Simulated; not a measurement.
Species: Am II. Configuration: [Rn] 5f8 (not the ground configuration).

Calculated with a radial shooting solver on a logarithmic mesh with Libxc functionals: Dirac Kohn-Sham, PBE, spin-unpolarised, spherical densities, point nucleus; open shells are shared between the two j in proportion to 2j + 1.

Energy parts (hartree):
part                       energy
total                 -30520.6178
kinetic                38179.0448
electron-nucleus      -79516.2995
Hartree                11325.3204
exchange-correlation    -508.6835

Orbitals (lengths in bohr, moments of r in powers of bohr; <r^-3> diverges for s and p1/2):
1s1/2: occ. 2; eigenvalue (hartree) -4606.107; <1/r> 130.7
2s1/2: occ. 2; eigenvalue (hartree) -870.7916; <1/r> 33.25
2p1/2: occ. 2; eigenvalue (hartree) -840.1995; <1/r> 33.10
2p3/2: occ. 4; eigenvalue (hartree) -674.8606; <r^-3> 39730; <1/r> 23.65
3s1/2: occ. 2; eigenvalue (hartree) -222.0588; <1/r> 12.04
3p1/2: occ. 2; eigenvalue (hartree) -208.2167; <1/r> 11.92
3p3/2: occ. 4; eigenvalue (hartree) -169.7926; <r^-3> 9994; <1/r> 9.416
3d3/2: occ. 4; eigenvalue (hartree) -148.2853; <r^-3> 1785; <1/r> 9.320
3d5/2: occ. 6; eigenvalue (hartree) -140.6412; <r^-3> 1347; <1/r> 8.834
4s1/2: occ. 2; eigenvalue (hartree) -57.63898; <1/r> 5.160
4p1/2: occ. 2; eigenvalue (hartree) -51.35482; <1/r> 5.042
4p3/2: occ. 4; eigenvalue (hartree) -41.17516; <r^-3> 2684; <1/r> 4.183
4d3/2: occ. 4; eigenvalue (hartree) -31.29650; <r^-3> 452.9; <1/r> 4.006
4d5/2: occ. 6; eigenvalue (hartree) -29.44646; <r^-3> 332.3; <1/r> 3.836
4f5/2: occ. 6; eigenvalue (hartree) -16.44387; <r^-3> 83.70; <1/r> 3.581
4f7/2: occ. 8; eigenvalue (hartree) -15.94850; <r^-3> 77.99; <1/r> 3.517
5s1/2: occ. 2; eigenvalue (hartree) -12.96864; <1/r> 2.310
5p1/2: occ. 2; eigenvalue (hartree) -10.47462; <1/r> 2.196
5p3/2: occ. 4; eigenvalue (hartree) -7.97493; <r^-3> 655.7; <1/r> 1.873
5d3/2: occ. 4; eigenvalue (hartree) -4.34769; <r^-3> 92.59; <1/r> 1.650
5d5/2: occ. 6; eigenvalue (hartree) -3.97682; <r^-3> 66.78; <1/r> 1.584
5f5/2: occ. 3.42857; eigenvalue (hartree) -0.20330; <r^-3> 7.111; <1/r> 0.9862
5f7/2: occ. 4.57143; eigenvalue (hartree) -0.16420; <r^-3> 6.224; <1/r> 0.9409
6s1/2: occ. 2; eigenvalue (hartree) -1.95251; <1/r> 0.9553
6p1/2: occ. 2; eigenvalue (hartree) -1.24392; <1/r> 0.8366
6p3/2: occ. 4; eigenvalue (hartree) -0.87111; <r^-3> 90.61; <1/r> 0.6936

The highest occupied level is 5f7/2 at -4.468 eV. The density falls to 0.001 e/bohr^3 at r = 4.08 bohr.

The calculation behind this needed 0.31 s of wall time on one thread (processor not recorded).
